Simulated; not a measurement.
Geometry (Å), basis cc-pVQZ:
```xyz
15

C      2.49896    -0.48463     0.23798
C      1.21162    -0.06057    -0.01792
C      0.73051     1.01077    -0.81125
C     -0.66882     1.01476    -0.74014
C     -1.06650    -0.03105     0.08025
N      0.07116    -0.66682     0.50589
C     -2.42126    -0.47842     0.49397
H      2.70169    -1.33313     0.87575
H      3.33636     0.03339    -0.20232
H      1.35830     1.68983    -1.36353
H     -1.34069     1.70123    -1.22921
H      0.08905    -1.46514     1.11509
H     -2.62242    -1.50771     0.18016
H     -3.17921     0.16150     0.04504
H     -2.54821    -0.43741     1.58051
```

Output of a run of the program:

```
Functional definition: PBE
integrals: 6.95 GiB planned
3664 factors; integrals over basis functions are off by at most 1.1e-3 eV
0.84 GiB of the device are held for the grids
8.91 GiB of device memory are held for the factors and their scratch space
mean field: 9.90 GiB planned
mean field evaluation 1: about -7815.3158 eV, gradient 6.4e1 eV
mean field evaluation 2: about -7815.3157 eV, gradient 6.4e1 eV
mean field evaluation 4: about -7832.5935 eV, gradient 1.9e1 eV
mean field evaluation 8: about -7834.4679 eV, gradient 7.5e-1 eV
mean field evaluation 16: about -7834.4703 eV, gradient 2.5e-3 eV
mean field -7834.47032463 eV, -287.9114740354 hartree, gradient 3.1e-6 eV, S^2 0.758866; 0 other end points of the search recorded, 0 dependent functions left out
7 core orbitals not correlated
reference -7791.27022150 eV, -286.3238995275 hartree; 19, 18 occupied and 599, 600 virtual orbitals, 3664 factors
Total energy: -7845.98148796 eV, -288.3345014853 hartree
```

Task: Write an input that produces this run.

Result: This is not unique; one that fits is 
Input:
```yaml
crystal:
  periodic: [false, false, false]
  atoms:
    - {symbol: C, position_ang: [2.49895923, -0.48462890, 0.23797788]}
    - {symbol: C, position_ang: [1.21162017, -0.06056542, -0.01791662]}
    - {symbol: C, position_ang: [0.73051464, 1.01076584, -0.81124619]}
    - {symbol: C, position_ang: [-0.66882476, 1.01475889, -0.74014322]}
    - {symbol: C, position_ang: [-1.06650080, -0.03104651, 0.08024587]}
    - {symbol: N, position_ang: [0.07115752, -0.66682475, 0.50588719]}
    - {symbol: C, position_ang: [-2.42126403, -0.47841628, 0.49396585]}
    - {symbol: H, position_ang: [2.70168878, -1.33313259, 0.87575097]}
    - {symbol: H, position_ang: [3.33636485, 0.03338665, -0.20232086]}
    - {symbol: H, position_ang: [1.35829715, 1.68983477, -1.36353046]}
    - {symbol: H, position_ang: [-1.34068721, 1.70123152, -1.22921437]}
    - {symbol: H, position_ang: [0.08904967, -1.46513793, 1.11509443]}
    - {symbol: H, position_ang: [-2.62241826, -1.50770960, 0.18015537]}
    - {symbol: H, position_ang: [-3.17921488, 0.16150167, 0.04503878]}
    - {symbol: H, position_ang: [-2.54820934, -0.43740702, 1.58051447]}
basis:
  gaussian:
    orbitals: cc-pVQZ
hamiltonian:
  xc: pbe
magnetization: {spin_polarized: true, initial_magnetization: 1}
correlation: {method: rpa, electrons: outside_noble_gas}
```
